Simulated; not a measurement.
Lr1.3+, configuration [Rn] 5f14 7s1.7 (fractional occupations, a model configuration).

Calculated with a radial shooting solver on a logarithmic mesh with Libxc functionals: Dirac Kohn-Sham, PBE, spin-unpolarised, spherical densities, finite nucleus; Fermi nuclear charge, rms radius 5.95 fm (estimated from 0.836 A^(1/3) + 0.57 fm).

Energy parts (eV):
total: -1026581.69
kinetic: 1351050.21
electron-nucleus: -2736768.92
Hartree: 375304.22
exchange-correlation: -16167.20

Orbitals (lengths in bohr, moments of r in powers of bohr):
1s1/2: occ. 2; eigenvalue (eV) -153261.5; <1/r> 152.6
2s1/2: occ. 2; eigenvalue (eV) -29948.49; <1/r> 39.72
2p1/2: occ. 2; eigenvalue (eV) -29050.98; <1/r> 39.87
2p3/2: occ. 4; eigenvalue (eV) -22220.91; <1/r> 26.01
3s1/2: occ. 2; eigenvalue (eV) -7827.989; <1/r> 14.21
3p1/2: occ. 2; eigenvalue (eV) -7403.541; <1/r> 14.16
3p3/2: occ. 4; eigenvalue (eV) -5784.143; <1/r> 10.47
3d3/2: occ. 4; eigenvalue (eV) -5117.665; <1/r> 10.38
3d5/2: occ. 6; eigenvalue (eV) -4814.142; <1/r> 9.735
4s1/2: occ. 2; eigenvalue (eV) -2126.500; <1/r> 6.091
4p1/2: occ. 2; eigenvalue (eV) -1925.820; <1/r> 5.992
4p3/2: occ. 4; eigenvalue (eV) -1480.431; <1/r> 4.732
4d3/2: occ. 4; eigenvalue (eV) -1164.885; <1/r> 4.562
4d5/2: occ. 6; eigenvalue (eV) -1087.277; <1/r> 4.334
4f5/2: occ. 6; eigenvalue (eV) -671.5168; <1/r> 4.103
4f7/2: occ. 8; eigenvalue (eV) -649.5821; <1/r> 4.018
5s1/2: occ. 2; eigenvalue (eV) -504.7875; <1/r> 2.780
5p1/2: occ. 2; eigenvalue (eV) -420.0300; <1/r> 2.670
5p3/2: occ. 4; eigenvalue (eV) -301.7787; <1/r> 2.182
5d3/2: occ. 4; eigenvalue (eV) -177.9684; <1/r> 1.964
5d5/2: occ. 6; eigenvalue (eV) -160.6634; <1/r> 1.870
6s1/2: occ. 2; eigenvalue (eV) -80.5530; <1/r> 1.155
6p1/2: occ. 2; eigenvalue (eV) -54.6684; <1/r> 1.030
6p3/2: occ. 4; eigenvalue (eV) -36.1792; <1/r> 0.8169
5f5/2: occ. 6; eigenvalue (eV) -23.3888; <1/r> 1.368
5f7/2: occ. 8; eigenvalue (eV) -20.7329; <1/r> 1.324
7s1/2: occ. 1.7; eigenvalue (eV) -13.4140; <1/r> 0.4022

The highest occupied level is 7s1/2 at -13.414 eV. The electron density at the nucleus is 1.574e+07 e/bohr^3. The density falls to 0.001 e/bohr^3 at r = 4.42 bohr.

Cost: the run behind this took 0.19 s on one thread (processor not recorded).
